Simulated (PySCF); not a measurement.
## Partial charges of Cu(acnac)(C2H2)

Compound: Cu(acnac)(C2H2), C7H10CuNO (singlet state).
Geometry (PBE0-D3(BJ)/def2-SVP, Å), atoms numbered from 1 in this order:
```xyz
20
C7H10CuNO angstrom
Cu    -0.8206   -1.6392   -0.0796
O      1.0597   -1.2091   -0.1162
C      1.4979   -0.0208   -0.0384
C      2.9984    0.1064   -0.0956
C      0.7273    1.1415    0.0933
C     -0.6857    1.2059    0.1465
C     -1.3018    2.5792    0.2322
N     -1.4762    0.1587    0.0920
H      3.3472    1.1436   -0.0135
H      3.4418   -0.4938    0.7138
H      3.3591   -0.3244   -1.0427
H      1.2630    2.0894    0.1513
H     -0.6969    3.2513    0.8563
H     -2.3207    2.5375    0.6447
H     -1.3581    3.0258   -0.7738
H     -2.4588    0.4098    0.1423
C     -1.0343   -3.5743   -0.2355
C     -2.1680   -3.0531   -0.1478
H     -0.2630   -4.3277   -0.3289
H     -3.2479   -2.9924   -0.1012
```

Density: PBE0/pcSseg-1 (pcSseg-2 on Cu) (PySCF); schemes: Mulliken, IAO, Hirshfeld and ESP-fitted. Isolated species at its PBE0-D3(BJ)/def2-SVP geometry, gas phase.

**Question.** Give the atomic charges in each scheme.

**Answer.** In e:

```json
{"atom": "Cu1", "environment": "copper bonded to 2 C, N and O", "Mulliken": "+0.562", "IAO": "+0.937", "Hirshfeld": "+0.344", "ESP-fitted": "+0.590"}
{"atom": "O2", "environment": "oxygen bonded to C and Cu", "Mulliken": "-0.608", "IAO": "-0.620", "Hirshfeld": "-0.271", "ESP-fitted": "-0.659"}
{"atom": "C3", "environment": "carbon bonded to 2 C and O", "Mulliken": "+0.277", "IAO": "+0.332", "Hirshfeld": "+0.111", "ESP-fitted": "+0.938"}
{"atom": "C4", "environment": "carbon bonded to C and 3 H", "Mulliken": "-0.239", "IAO": "-0.443", "Hirshfeld": "-0.125", "ESP-fitted": "-0.697"}
{"atom": "C5", "environment": "carbon bonded to 2 C and H", "Mulliken": "-0.304", "IAO": "-0.366", "Hirshfeld": "-0.155", "ESP-fitted": "-1.062"}
{"atom": "C6", "environment": "carbon bonded to 2 C and N", "Mulliken": "+0.143", "IAO": "+0.203", "Hirshfeld": "+0.083", "ESP-fitted": "+0.886"}
{"atom": "C7", "environment": "carbon bonded to C and 3 H", "Mulliken": "-0.221", "IAO": "-0.434", "Hirshfeld": "-0.113", "ESP-fitted": "-0.656"}
{"atom": "N8", "environment": "nitrogen bonded to C, Cu and H", "Mulliken": "-0.651", "IAO": "-0.621", "Hirshfeld": "-0.245", "ESP-fitted": "-0.891"}
{"atom": "H9", "environment": "hydrogen on C4", "Mulliken": "+0.114", "IAO": "+0.139", "Hirshfeld": "+0.043", "ESP-fitted": "+0.174"}
{"atom": "H10", "environment": "hydrogen on C4", "Mulliken": "+0.132", "IAO": "+0.158", "Hirshfeld": "+0.047", "ESP-fitted": "+0.179"}
{"atom": "H11", "environment": "hydrogen on C4", "Mulliken": "+0.132", "IAO": "+0.158", "Hirshfeld": "+0.048", "ESP-fitted": "+0.180"}
{"atom": "H12", "environment": "hydrogen on C5", "Mulliken": "+0.081", "IAO": "+0.133", "Hirshfeld": "+0.026", "ESP-fitted": "+0.262"}
{"atom": "H13", "environment": "hydrogen on C7", "Mulliken": "+0.136", "IAO": "+0.154", "Hirshfeld": "+0.050", "ESP-fitted": "+0.179"}
{"atom": "H14", "environment": "hydrogen on C7", "Mulliken": "+0.117", "IAO": "+0.140", "Hirshfeld": "+0.045", "ESP-fitted": "+0.155"}
{"atom": "H15", "environment": "hydrogen on C7", "Mulliken": "+0.149", "IAO": "+0.161", "Hirshfeld": "+0.052", "ESP-fitted": "+0.178"}
{"atom": "H16", "environment": "hydrogen on N8", "Mulliken": "+0.163", "IAO": "+0.246", "Hirshfeld": "+0.101", "ESP-fitted": "+0.343"}
{"atom": "C17", "environment": "carbon bonded to C, Cu and H", "Mulliken": "-0.088", "IAO": "-0.337", "Hirshfeld": "-0.111", "ESP-fitted": "-0.241"}
{"atom": "C18", "environment": "carbon bonded to C, Cu and H", "Mulliken": "-0.115", "IAO": "-0.345", "Hirshfeld": "-0.119", "ESP-fitted": "-0.391"}
{"atom": "H19", "environment": "hydrogen on C17", "Mulliken": "+0.113", "IAO": "+0.207", "Hirshfeld": "+0.098", "ESP-fitted": "+0.252"}
{"atom": "H20", "environment": "hydrogen on C18", "Mulliken": "+0.108", "IAO": "+0.199", "Hirshfeld": "+0.091", "ESP-fitted": "+0.282"}
```

Mean size of the charges over all atoms: ESP-fitted 0.460 e, IAO 0.317 e, Mulliken 0.223 e, Hirshfeld 0.114 e. Each set sums to the total charge, 0, to within 0.001 e. The Hirshfeld scheme divides the density at each point in proportion to the densities of the neutral, spherically averaged free atoms.

Lowest charge. The schemes don't all agree: Mulliken N8 (-0.651); IAO N8 (-0.621); Hirshfeld O2 (-0.271); ESP-fitted C5 (-1.062).

Highest charge. The schemes don't all agree: Mulliken Cu1 (+0.562); IAO Cu1 (+0.937); Hirshfeld Cu1 (+0.344); ESP-fitted C3 (+0.938).

**Question.** How closely do the schemes follow one another over all atoms?

**Answer.** Correlation coefficient and root-mean-square difference: IAO with Hirshfeld 0.99, 0.240 e; Mulliken with Hirshfeld 0.97, 0.150 e; Mulliken with IAO 0.95, 0.139 e; IAO with ESP-fitted 0.87, 0.290 e; Mulliken with ESP-fitted 0.87, 0.336 e; Hirshfeld with ESP-fitted 0.86, 0.434 e.

**Question.** Sum the charges by element, for elements with more than one atom.

**Answer.** 
| element | atoms | Mulliken | IAO | Hirshfeld | ESP-fitted |
| --- | --- | --- | --- | --- | --- |
| C | 7 | -0.547 | -1.391 | -0.429 | -1.224 |
| H | 10 | +1.244 | +1.694 | +0.601 | +2.185 |

Run time: the PBE0/pcSseg-1 Cu:pcSseg-2 NMR shielding run behind this (20 atoms in its input) needed 44 s on 2 threads of Intel Xeon 6975P-C, with a peak memory of 2.2 GiB. The host was shared, so the time is rough.
